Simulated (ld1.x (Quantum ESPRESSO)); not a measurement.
# Scattering properties, PAW potential for radium

ld1.x (Quantum ESPRESSO) 7.5 input, shortened:

```
&input
   title='Ra', zed=88., rel=1, dft='PBE', iswitch=3,
   config='[Rn] 5f-2 6d0 7s1.75 7p0.25'
 /
 &inputp
   pseudotype=3, lpaw=.true., tm=.true., lloc=-1, rcloc=2.05,
   nlcc=.false.,
   which_augfun='PSQ', rmatch_augfun_nc=.true.
 /
7
6S  1  0   2.00   0.00  2.10  2.50  0.0
7S  2  0   1.75   0.00  2.10  2.50  0.0
6P  2  1   6.00   0.00  2.70  3.25  0.0
7P  3  1   0.25   0.00  2.70  3.25  0.0
6D  3  2   0.00   0.00  3.55  4.40  0.0
6D  3  2   0.00   0.45  3.55  4.40  0.0
5F  4  3  -2.00   0.20  3.25  4.45  0.0
 &test
   configts(1)='6s2 6p6 6d0 7s1.75 7p0.25'
 /
```

The phase is arctan(r·u′/u) with u = r·R(r), unwrapped; energies in Ry, scanned from -5 to 5 Ry. A pole is an energy at which the radial function vanishes at the test radius. The pseudo phase is shifted by a multiple of π to meet the all-electron one at the reference energy, and phase errors are pseudo minus all-electron; the curves can meet again beyond the range given. Levels narrower than the energy grid can be missing from the lists of poles.

Q: For each channel, where are the poles, and over which energies does the pseudopotential scatter like the atom?

A:

```json
{"channel": "s", "radius (bohr)": "4.85", "reference energy (Ry)": "-0.26", "poles, all-electron": "0.25, 2.89", "poles, pseudo": "0.25, 2.00, 3.06", "unbroken range about the reference energy with phases within 0.05 rad": "below 1.1", "phase error 1 Ry above the reference energy (rad)": "-0.004"}
{"channel": "p", "radius (bohr)": "4.85", "reference energy (Ry)": "-0.09", "poles, all-electron": "-1.23, 0.92, 3.81", "poles, pseudo": "-1.23, 0.88, 2.99", "unbroken range about the reference energy with phases within 0.05 rad": "below 1.4", "phase error 1 Ry above the reference energy (rad)": "-0.010"}
{"channel": "d", "radius (bohr)": "4.85", "reference energy (Ry)": "-0.11", "poles, all-electron": "0.12, 2.08", "poles, pseudo": "0.12, 1.55, 4.90", "unbroken range about the reference energy with phases within 0.05 rad": "below 0.8", "phase error 1 Ry above the reference energy (rad)": "-0.210"}
{"channel": "f", "radius (bohr)": "4.85", "reference energy (Ry)": "0.20", "poles, all-electron": "0.31, 1.60, 4.00", "poles, pseudo": "0.35, 1.18, 4.26", "unbroken range about the reference energy with phases within 0.05 rad": "0.2 to 0.2", "phase error 1 Ry above the reference energy (rad)": "-0.452"}
```

The ghost test of this file was not conclusive. Its overlap operator is not positive definite in a basis up to 400 Ry (lowest eigenvalue p -0.10, d -0.24), so the file is unfit for use: the generalised eigenproblem breaks down once the basis is large enough, and its test numbers describe a broken file.

Phases in the p channel:

```json
{"E (Ry)": "-5.00", "all-electron": "1.476", "pseudo": "1.476"}
{"E (Ry)": "-4.48", "all-electron": "1.470", "pseudo": "1.470"}
{"E (Ry)": "-3.96", "all-electron": "1.463", "pseudo": "1.463"}
{"E (Ry)": "-3.44", "all-electron": "1.454", "pseudo": "1.454"}
{"E (Ry)": "-2.92", "all-electron": "1.443", "pseudo": "1.443"}
{"E (Ry)": "-2.40", "all-electron": "1.427", "pseudo": "1.427"}
{"E (Ry)": "-1.88", "all-electron": "1.403", "pseudo": "1.403"}
{"E (Ry)": "-1.36", "all-electron": "1.329", "pseudo": "1.329"}
{"E (Ry)": "-0.84", "all-electron": "-1.815", "pseudo": "-1.815"}
{"E (Ry)": "-0.32", "all-electron": "-2.036", "pseudo": "-2.037"}
{"E (Ry)": "0.20", "all-electron": "-4.074", "pseudo": "-4.077"}
{"E (Ry)": "0.72", "all-electron": "-4.653", "pseudo": "-4.660"}
{"E (Ry)": "1.24", "all-electron": "-4.790", "pseudo": "-4.814"}
{"E (Ry)": "1.76", "all-electron": "-4.968", "pseudo": "-5.277"}
{"E (Ry)": "2.28", "all-electron": "-6.823", "pseudo": "-7.662"}
{"E (Ry)": "2.80", "all-electron": "-7.690", "pseudo": "-7.825"}
{"E (Ry)": "3.32", "all-electron": "-7.802", "pseudo": "-7.898"}
{"E (Ry)": "3.84", "all-electron": "-7.857", "pseudo": "-7.984"}
{"E (Ry)": "4.36", "all-electron": "-7.903", "pseudo": "-8.280"}
{"E (Ry)": "4.88", "all-electron": "-7.970", "pseudo": "-10.561"}
```

Cost: the calculation behind this took 1.8 s of wall time on one thread (processor not recorded).
